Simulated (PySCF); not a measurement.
Caution: the restricted solution is unstable towards spin-unrestricted or complex orbitals, so a lower solution exists.

These are B3LYP-D3(BJ)/def2-TZVP in PySCF values and carry that method's errors.

```python
import json, numpy as np
from pyscf import gto, dft
from fastk import lowrank_exchange
atoms = """
C      1.704795    -0.148239     0.005421
Si    -0.063235     0.004099    -0.000213
H     -0.707650     1.333615    -0.002642
H     -0.933910    -1.189474    -0.002566
"""
def scf(charge, spin, dm0=None):
    mol = gto.M(atom=atoms, basis='def2-tzvp', ecp={}, charge=charge, spin=spin, verbose=4, max_memory=1680)
    mf = dft.KS(mol, xc='b3lyp').density_fit(auxbasis="def2-universal-jkfit")
    mf.disp = 'd3bj'
    mf.grids.level = 3
    mf.conv_tol = 1e-8
    mf.max_cycle = 60
    mf.kernel(dm0)
    if not mf.converged:
        mf = mf.newton().run(mf.mo_coeff, mf.mo_occ).undo_soscf()
    return mf
mf = scf(0, 0)
lowrank_exchange(mf)  # same exchange matrices as the stock routine, built faster for response steps
e, occ = np.ravel(mf.mo_energy), np.ravel(mf.mo_occ)
ev = 27.211386245988
occupied, empty = np.sort(e[occ > 0]) * ev, np.sort(e[occ == 0]) * ev
print("highest occupied levels (eV):", np.round(occupied[-6:], 3))
print("lowest empty levels (eV):", np.round(empty[:6], 3))
res = dict(converged=bool(mf.converged), energy=mf.e_tot, dispersion=float(mf.get_dispersion()) if mf.do_disp() else 0.0, nlc=bool(mf.do_nlc()), nao=mf.mol.nao, cycles=mf.cycles,
           occupied=occupied[-8:].tolist(), empty=empty[:8].tolist(), dipole=mf.dip_moment().tolist(), s2=float(mf.spin_square()[0]),
           mulliken=mf.mulliken_pop(verbose=3)[1].tolist(), meta_lowdin=mf.mulliken_meta(verbose=3)[1].tolist())
mf.grids = dft.gen_grid.Grids(mf.mol).set(level=1).build()  # coarser grid for the response steps
res["stable_to_uks"] = bool(mf.stability(internal=False, external=True, return_status=True)[3])
json.dump(res, open("result.json", "w"))
```

Output (fastk is a local helper that only speeds up exchange builds; the second block of atomic charges is the meta-Löwdin one):

```
nuclear repulsion = 37.527043572176
number of shells = 32
number of NR pGTOs = 125
number of NR cGTOs = 80
basis = def2-tzvp
ecp = {}

******** <class 'pyscf.df.df_jk.DFRKS'> ********
method = DFRKS
initial guess = minao
damping factor = 0
level_shift factor = 0
DIIS = <class 'pyscf.scf.diis.CDIIS'>
diis_start_cycle = 1
diis_space = 8
diis_damp = 0
SCF conv_tol = 1e-08
SCF conv_tol_grad = None
SCF max_cycles = 60
direct_scf = False
XC library pyscf.dft.libxc version 7.1.2
    S. Lehtola, C. Steigemann, M. J. T. Oliveira, and M. A. L. Marques,  SoftwareX 7, 1–5 (2018)
XC functionals = b3lyp
    P. J. Stephens, F. J. Devlin, C. F. Chabalowski, and M. J. Frisch,  J. Phys. Chem. 98, 11623 (1994)
radial grids:
    Treutler-Ahlrichs [JCP 102, 346 (1995); DOI:10.1063/1.469408] (M4) radial grids

becke partition: Becke, JCP 88, 2547 (1988); DOI:10.1063/1.454033
grids dens level: 3
symmetrized grids: False
small_rho_cutoff = 0
Initial guess from minao.
tot grids = 52920
******** <class 'pyscf.df.df.DF'> ********
auxbasis = def2-universal-jkfit
Calc dispersion correction with DFTD3.
Parameters: xc=b3lyp, version=d3bj, atm=False
init E= -328.542419239944
  HOMO = -0.230371831979124  LUMO = -0.192161909258566  gap/eV = 1.03974
cycle= 1 E= -328.609675160863  delta_E= -0.0673  |g|= 0.161  |ddm|= 1.58
  HOMO = -0.235546906595604  LUMO = -0.125840034794543  gap/eV = 2.98528
cycle= 2 E= -328.578994949862  delta_E= 0.0307  |g|= 0.323  |ddm|= 0.536
  HOMO = -0.251567960336914  LUMO = -0.159293524950598  gap/eV = 2.51092
cycle= 3 E= -328.618063845366  delta_E= -0.0391  |g|= 0.0456  |ddm|= 0.39
  HOMO = -0.246118333743418  LUMO = -0.151728168376327  gap/eV = 2.56849
cycle= 4 E= -328.618720624828  delta_E= -0.000657  |g|= 0.00766  |ddm|= 0.0384
  HOMO = -0.248113862222834  LUMO = -0.153403990898521  gap/eV = 2.57719
cycle= 5 E= -328.618734499009  delta_E= -1.39e-05  |g|= 0.00191  |ddm|= 0.0111
  HOMO = -0.247757341071043  LUMO = -0.152993913847585  gap/eV = 2.57864
cycle= 6 E= -328.61873599008  delta_E= -1.49e-06  |g|= 0.000273  |ddm|= 0.00234
  HOMO = -0.247768753084866  LUMO = -0.153003978289796  gap/eV = 2.57868
cycle= 7 E= -328.618736021975  delta_E= -3.19e-08  |g|= 6.95e-05  |ddm|= 0.000362
  HOMO = -0.247771684963002  LUMO = -0.153012334285812  gap/eV = 2.57853
cycle= 8 E= -328.618736023705  delta_E= -1.73e-09  |g|= 1.1e-05  |ddm|= 0.000112
  HOMO = -0.247774692816218  LUMO = -0.153017094206213  gap/eV = 2.57849
Extra cycle  E= -328.618736023589  delta_E= 1.17e-10  |g|= 2.1e-05  |ddm|= 3.26e-05
converged SCF energy = -328.618736023589
highest occupied levels (eV): [-99.357 -17.402 -13.406 -10.885  -7.398  -6.742]
lowest empty levels (eV): [-4.164 -1.896  0.112  0.478  3.155  3.214]
Calc dispersion correction with DFTD3.
Parameters: xc=b3lyp, version=d3bj, atm=False
Dipole moment(X, Y, Z, Debye): -2.94071,  0.24656, -0.00936
 ** Mulliken atomic charges  **
charge of    0C =     -0.18335
charge of    1Si =      0.16919
charge of    2H =      0.00707
charge of    3H =      0.00709
 ** Mulliken atomic charges  **
charge of    0C =     -0.28067
charge of    1Si =      0.36360
charge of    2H =     -0.04145
charge of    3H =     -0.04147
tot grids = 16536
rhf_real2complex: lowest eigs of H = [0.02335457 0.03951293 0.1323415 ]
<class 'pyscf.df.df_jk.DFRKS'> wavefunction is stable in the real -> complex stability analysis
rhf_external: lowest eigs of H = [-0.03062404 -0.01783643  0.04072129]
<class 'pyscf.df.df_jk.DFRKS'> wavefunction has an RHF/RKS -> UHF/UKS instability
```

Cost: about 5 core-seconds (a rough figure).
